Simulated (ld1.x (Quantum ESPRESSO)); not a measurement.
PBE ultrasoft dataset for palladium, fully relativistic all-electron reference.

palladium (Pd), ultrasoft, made with ld1.x (Quantum ESPRESSO) 7.5 (PBE, fully relativistic). Core [Ar] 3d10, reference 4s2 4p6 4d10 5s0 5p0. Waves: 4s (bound): rcut 1.30, rcutus 1.50 bohr; 5s (bound, empty): rcut 1.30, rcutus 1.50 bohr; 4p (bound): rcut 1.60, rcutus 1.95 bohr; 5p (bound, empty): rcut 1.60, rcutus 1.95 bohr; 4d (bound): rcut 1.35, rcutus 1.70 bohr; 4d channel at 1.5 Ry: rcut 1.35, rcutus 1.70 bohr; 4f channel at 0.45 Ry: rc 1.75 bohr. Local part: the f channel. Core correction: Bessel-smoothed model core, default radius (core density twice the valence density). Augmentation charge: PSQ, radius 1.40 bohr.

Open shells are filled in proportion to 2j + 1 (rel_dist='average').

All-electron outer shells of the reference configuration (PBE, scalar-relativistic, ld1.x):

```json
{"shell": "3p", "level (eV)": "-516.07", "outermost node (bohr)": "0.15", "outermost maximum (bohr)": "0.34"}
{"shell": "3d", "level (eV)": "-325.51", "outermost node (bohr)": "–", "outermost maximum (bohr)": "0.28"}
{"shell": "4s", "level (eV)": "-85.33", "outermost node (bohr)": "0.45", "outermost maximum (bohr)": "0.85"}
{"shell": "4p", "level (eV)": "-51.20", "outermost node (bohr)": "0.46", "outermost maximum (bohr)": "0.91"}
{"shell": "4d", "level (eV)": "-4.05", "outermost node (bohr)": "0.45", "outermost maximum (bohr)": "1.10"}
{"shell": "5s", "level (eV)": "-3.32", "outermost node (bohr)": "1.15", "outermost maximum (bohr)": "2.67"}
{"shell": "5p", "level (eV)": "-0.31", "outermost node (bohr)": "1.32", "outermost maximum (bohr)": "4.52"}
```

Question: Does the generator finish with these settings?

Answer: No. ld1.x (Quantum ESPRESSO) 7.5 stopped with "find_q: problem finding q": no Bessel wave vectors were found that match the logarithmic derivative at the chosen radius.

The calculation behind this lasted 0.15 s of wall time on one thread (processor not recorded).
